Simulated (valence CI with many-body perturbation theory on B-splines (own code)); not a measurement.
Values are calculated unless marked as measured or tabulated.
## A CI+MBPT run for Ra⁴⁷⁺

Level of theory: configuration interaction combined with many-body perturbation theory (CI+MBPT): five valence electrons over a frozen Dirac-Fock core [Kr], radial functions for each j: 3 s, 3 p, 2 d, 2 f, with the one-electron correlation potential Σ1 (screened to all orders), the two-electron term Σ2, the three-electron term Σ3, Breit, model QED; selected single and double excitations, second order for the rest, scaled by the run's own slope (own B-spline code, finite nucleus).

Command, and the settings that its task file holds:

```sh
python run_cv.py task.json out
```

```
atom Ra  Z=88  mass_number=226  rms_radius_fm=5.7211
core [Kr]
valence 4d5
avg = 1
basis = S
breit = 1
cap = 10000
capref = 1200
cscale = 1
de = 0.0
dress = 0
eps = 2e-08
extrap = 1
h = 0.27
hh = 1
l2 = 3
lcore = 6
maxit = 60
n2 = 5
natural = 1
nlev = 20
nno = [0, 0, 0, 0, 0]
nroot = 26
nsp = [3, 3, 2, 2, 0]
pt2 = 1
qed = 1
rpa = 1
s1 = 1
s2 = 1
s3 = 1
screen = 1
tol = 2e-05
whole = 1
```

It took 49 s on 1 thread of Arm Neoverse N1 (shared host).

Log. The first blocks belong to the next ion, which gives the ionisation energy. Fields: 2J, parity (1 odd), roots, reference size, generating configurations, candidates as configurations/state functions, variational space P, stored matrix elements, Davidson steps; e2 is the range of second-order energies in hartree. The first line gives the box (bohr), its intervals, the orbitals and the steps of their self-consistent field. Window is the range of levels sought, series limit the energy at which the first omitted orbital would enter, core excitation an estimate of the first excitation out of the core, left out the lowest levels not solved, and shifts from estimates the range by which levels moved from their first estimate, all in cm⁻¹.

```
rmax 3.1 intervals 57 orbitals 17 references ['4d5', '4d4 4f', '4d3 4f2', '4d4 5s', '4d2 4f3'] scf 4 t 1.8
2J=0 par=0 roots 2 ref 26 generators 6 cand 502/945 P 185/323 nnz 0 it 0
2J=0 par=0 roots 2 ref 26 generators 11 cand 568/1102 P 237/437 nnz 0 it 0
   second order: generators 11 cand 516/988 e2 -0.00000 -0.00000
reference levels 1532, estimated 31, window 777632 1/cm; series limit 12300096, core excitation 1718516
2J=5 par=0 roots 7 ref 183 generators 12 cand 757/17455 P 282/2959 nnz 2e+06 it 4
2J=5 par=0 roots 7 ref 183 generators 13 cand 683/16666 P 342/4648 nnz 3.9e+06 it 5
   second order: generators 16 cand 623/14977 e2 -0.00001 -0.00001
2J=7 par=0 roots 6 ref 192 generators 9 cand 773/18742 P 258/2948 nnz 2.1e+06 it 4
2J=7 par=0 roots 6 ref 192 generators 12 cand 692/17900 P 310/4097 nnz 3.3e+06 it 4
   second order: generators 12 cand 640/16751 e2 -0.00002 -0.00001
2J=3 par=0 roots 5 ref 141 generators 8 cand 759/13427 P 283/2460 nnz 0 it 5
2J=3 par=0 roots 5 ref 141 generators 9 cand 686/12872 P 343/3781 nnz 2.6e+06 it 5
   second order: generators 13 cand 626/11551 e2 -0.00001 -0.00001
2J=11 par=0 roots 3 ref 150 generators 8 cand 744/14594 P 222/1929 nnz 0 it 4
2J=11 par=0 roots 3 ref 150 generators 11 cand 688/14125 P 251/2316 nnz 0 it 4
   second order: generators 12 cand 659/13738 e2 -0.00002 -0.00002
2J=9 par=0 roots 4 ref 181 generators 7 cand 774/17713 P 232/2336 nnz 0 it 5
2J=9 par=0 roots 4 ref 181 generators 10 cand 708/17061 P 282/3467 nnz 2.5e+06 it 5
   second order: generators 11 cand 658/15930 e2 -0.00002 -0.00001
2J=1 par=0 roots 3 ref 77 generators 7 cand 762/7418 P 264/1385 nnz 0 it 4
2J=1 par=0 roots 3 ref 77 generators 10 cand 689/7044 P 327/2148 nnz 0 it 4
   second order: generators 11 cand 626/6281 e2 -0.00001 -0.00000
2J=13 par=0 roots 1 ref 112 generators 2 cand 420/7917 P 149/1013 nnz 0 it 0
2J=13 par=0 roots 1 ref 112 generators 5 cand 669/10800 P 186/1435 nnz 0 it 4
   second order: generators 7 cand 812/12120 e2 -0.00001 -0.00001
left out: unestimated 1133158, estimated 1059778, shifts from estimates -55 to 2
operators 3.9
```

The Davidson iterations converged. The settings are bad on purpose, so the numbers may not be properties of the ion.

The last digits are not significant, and no measured levels were compared; by estimate large intervals hold to a few tenths of a per cent, small ones and those within an open d or f shell to about a per cent. Only levels of the ground parity were solved; by the run's estimate the other parity begins above the list, which can be wrong where configurations are misplaced.

| Property | Result |
| --- | --- |
| Valence energy | -500.7983 hartree |
| Ionisation energy | 2545.2 eV (NIST: 2544 ± 4 eV (theoretical)) |
| Reference configurations for the orbitals | 4d5, 4d4 4f, 4d3 4f2, 4d4 5s, 4d2 4f3 |
| Radial orbitals | 17 |
| Box radius | 3.111 bohr |
| Largest variational space | 4648 |
| Lowest levels | (4d3/2^4 4d5/2) J=5/2 0.000, (4d3/2^3 4d5/2^2) J=5/2 [a] 38.427, (4d3/2^3 4d5/2^2) J=7/2 [a] 44.310, (4d3/2^3 4d5/2^2) J=3/2 [a] 45.134, (4d3/2^3 4d5/2^2) J=11/2 45.524, (4d3/2^3 4d5/2^2) J=9/2 47.937, (4d3/2^3 4d5/2^2) J=5/2 [b] 49.768, (4d3/2^3 4d5/2^2) J=1/2 51.666, (4d3/2^3 4d5/2^2) J=7/2 [b] 51.825, (4d3/2^3 4d5/2^2) J=3/2 [b] 60.729, (4d3/2^2 4d5/2^3) J=5/2 [a] 82.142, (4d3/2^2 4d5/2^3) J=7/2 [a] 86.702, (4d3/2^2 4d5/2^3) J=11/2 87.424, (4d3/2^2 4d5/2^3) J=9/2 [a] 88.190 eV |

Levels are named by their leading jj configuration (3d3/2^4 stands for four electrons in 3d with j = 3/2), which in mixed levels can hold well under half, so a name can repeat and another be missing. Letters in brackets count levels of one name in rising energy.
